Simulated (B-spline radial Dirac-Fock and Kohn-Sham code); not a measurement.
# The K-LL Auger spectrum of Ds¹⁴⁺

System: the Ds¹⁴⁺ ion in the configuration [Rn] 5f10 (tabulated as the ground configuration, which this calculation does not bear out).

Method: Dirac-Fock ΔSCF + Breit + QED. Computed with a radial B-spline solver. The two-hole levels come from diagonalising the Coulomb interaction among the jj configurations; intensities are independent-particle Coulomb rates. Kinetic energies are from the vacuum level. Correlation and solid-state effects are left out. Open outer shells are spectators and are not coupled to the holes. The rates lack the Breit term, which in heavy atoms raises K-L1L1 and K-L1L2. Labels follow the leading weight; the literature often keeps the label of the LS limit.

| kinetic energy (eV) | J | leading jj holes (weight) | leading LS term (weight) |
| --- | --- | --- | --- |
| 107271.7 | 0 | L1L1 (1.00) | ¹S0 (1.00) |
| 108340.4 | 1 | L1L2 (1.00) | ³P1 (0.66) |
| 108408.6 | 0 | L1L2 (1.00) | ³P0 (1.00) |
| 109248.8 | 0 | L2L2 (1.00) | ³P0 (0.66) |
| 118015.8 | 1 | L1L3 (1.00) | ¹P1 (0.66) |
| 118157.6 | 2 | L1L3 (1.00) | ³P2 (1.00) |
| 119082.2 | 2 | L2L3 (1.00) | ¹D2 (0.67) |
| 119119.3 | 1 | L2L3 (1.00) | ³P1 (1.00) |
| 128738.5 | 0 | L3L3 (1.00) | ¹S0 (0.66) |
| 128819.9 | 2 | L3L3 (1.00) | ³P2 (0.67) |

The intensity is shared as follows: 108340.4 eV 33.2 %, 119082.2 eV 21.0 %, 107271.7 eV 20.7 %, 118015.8 eV 7.5 %, 108408.6 eV 7.5 %, 128819.9 eV 4.5 %, 118157.6 eV 3.1 %, 109248.8 eV 2.0 %, 119119.3 eV 0.3 %, 128738.5 eV 0.3 %.

The strongest line, by its leading LS label ³P1, lies at 108340.4 eV. The mean weight of the leading component is 1.00 in jj and 0.80 in LS coupling, so jj labels describe these levels better.
